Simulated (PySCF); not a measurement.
# A series of related compounds

GIAO PBE0/pcSseg-1 with x2c-TZVPall-2c (s decontracted) on the heavy atoms, X2C, PBE0-D3(BJ)/def2-SVP geometries, gas phase, PySCF. M is the heaviest atom of each compound, L the lightest kind of atom bonded to it; the spin change is spin–orbit less spin-free X2C; one conformer each, equivalent atoms averaged; a dash stands where the basis or a missing run makes a value unusable.

Known, with spin–orbit coupling:
| compound | M | σ(M), ppm | L | σ(L), ppm | spin change at L, ppm | size of Vzz(M), au |
| --- | --- | --- | --- | --- | --- | --- |
| Mo(borazine)(CO)3 | Mo | 1352 | B | 88.7 | -0.3 | 0.25 |

Fill in the table for: Mo(C6H6)(CO)3; Mo(C6H5F)(CO)3.

## Answers


| compound | M | σ(M), ppm | L | σ(L), ppm | spin change at L, ppm | size of Vzz(M), au |
| --- | --- | --- | --- | --- | --- | --- |
| Mo(C6H6)(CO)3 | Mo | 2049 | C | 89.8 | +0.4 | 0.23 |
| Mo(C6H5F)(CO)3 | Mo | 1949 | C | 31.8 | +0.8 | 0.25 |

Timing: 6 timed runs behind this (inputs of 19 atoms) took 1.9 to 13 min of wall time each (median 5.1 min), on one thread of AMD EPYC 9R45 or Arm Neoverse V2. The hosts were shared with other jobs.
